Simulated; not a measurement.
Results of a calculation; reference values are marked as such.
How relativity changes the ionisation of neutral bohrium ([Rn] 5f14 6d5 7s2) to Bh+ ([Rn] 5f14 6d4 7s2). Spin-unpolarised spherical Kohn-Sham, LDA (Slater exchange, Perdew-Wang correlation), point nucleus unless stated (finite: rms radius 5.9733 fm), a radial shooting solver on a logarithmic mesh with Libxc functionals. A level marked "c x" has the speed of light scaled by that factor and shares open shells by 2j + 1; other Dirac levels either fill j = l - 1/2 first or share by 2j + 1.

| level | E(Bh) (hartree) | E(Bh+) (hartree) | IE (eV) | HOMO | <r> HOMO (bohr) |
|---|---|---|---|---|---|
| non-rel. | -36727.2932 | -36726.8546 | 11.935 | 7s | 3.699 |
| scalar-rel. | -41549.1678 | -41548.8446 | 8.796 | 6d | 2.209 |
| scalar-rel., finite nucleus | -41460.2383 | -41459.9137 | 8.833 | 6d | 2.206 |
| Dirac, 2j+1 shares | -41864.8395 | -41864.5140 | 8.857 | 6d5/2 | 2.305 |
| Dirac, low j first | -41864.9591 | -41864.6769 | 7.680 | 6d5/2 | 2.351 |
| Dirac, 2j+1 shares, finite nucleus | -41772.6419 | -41772.3151 | 8.894 | 6d5/2 | 2.302 |
| Dirac, c x 1.25 | -39504.9888 | -39504.6203 | 10.027 | 6d5/2 | 2.187 |
| Dirac, c x 3 | -37130.1994 | -37129.7725 | 11.616 | 7s1/2 | 3.623 |

NIST Atomic Spectra Database: 7.7 eV (semi-empirical). The relativistic part of the total energy of Bh is -5045 hartree (Dirac, 2j+1 shares, finite nucleus), 14 % of the non-relativistic value. Spin polarisation and multiplet splitting of open shells are left out at every level.

Beside tabulated values, note that relativity, absent from the non-relativistic runs, is large for the heavy elements, and spin-unpolarised runs miss the spin-polarisation part of the exchange energy of open shells, and scalar-relativistic runs lack spin-orbit coupling.

Time and hardware: 16 timed runs behind this needed 0.14 to 0.24 s of wall time each (median 0.21 s), on one thread of Arm Neoverse V2. The hosts were shared, so the times are rough.
